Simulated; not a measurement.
Program: an electronic-structure code. Geometries: PBE0-D4/def2-TZVP. ΔE: electronic, gas phase. CCSD(T)/CBS adds triple-zeta CCSD(T) − MP2 to the extrapolated MP2 energy (def2 sets, frozen cores). This one scheme is used for every species. Functionals use def2-TZVPP. Each species was taken in one conformer, which may not be the lowest. Close contacts that the SMILES don't draw, and that count in the energies: Cl···B 2.22 Å in `B[SiH2]CCl`.

Consider the cleavage of the Si–B bond: `B[SiH2]CCl` + H₂S → `S[SiH2]CCl` + BH₃.

```
             level  ΔE (kJ/mol)  difference from CCSD(T)/CBS
       LDA (SPW92)        -33.2                         44.8
        r2SCAN0-D4        -74.5                          3.5
          BHLYP-D4        -91.1                        -13.1
          PBE-QIDH        -74.2                          3.8
              BLYP        -75.5                          2.5
           LC-ωPBE        -70.0                          8.0
RPA@PBE/def2-TZVPP        -72.1                          5.9
       HF/def2-SVP       -110.5                        -32.5
     HF/def2-TZVPP       -119.6                        -41.6
CCSD(T)/def2-TZVPP        -75.1                          2.9
       CCSD(T)/CBS        -78.0                            0
```

Largest T1 diagnostic among the species: 0.011.

From PBE to PBE0 (25 % exact exchange), in def2-TZVPP and without D4, ΔE moves by −9.6 kJ/mol. In def2-TZVPP, CCSD(T) changes the Hartree–Fock value by +44.6 kJ/mol (the triples alone add +6.1 kJ/mol) and MP2 changes it by +37.4 kJ/mol.

CCSD(T)/CBS has its own doubt, a few kJ/mol and more with outer-core shells, so smaller differences from it don't rank the levels.

Wall times of runs on species here (3 to 10 atoms): CCSD(T)/def2-SVP single point (4 runs), 0.15 to 3.5 s each; r2SCAN0-D4/def2-TZVPP single point (4 runs), 0.55 to 7 s each; PBE0-D4/def2-TZVP relaxation (4 runs), 0.6 to 49 s each; PBE0-D4/def2-TZVP vibrational analysis (4 runs), 2.9 s to 2.9 min each. They ran on 2 threads of Arm Neoverse V2 or Intel Xeon Platinum 8488C (where recorded). Some hosts were shared, and the program was a development build.
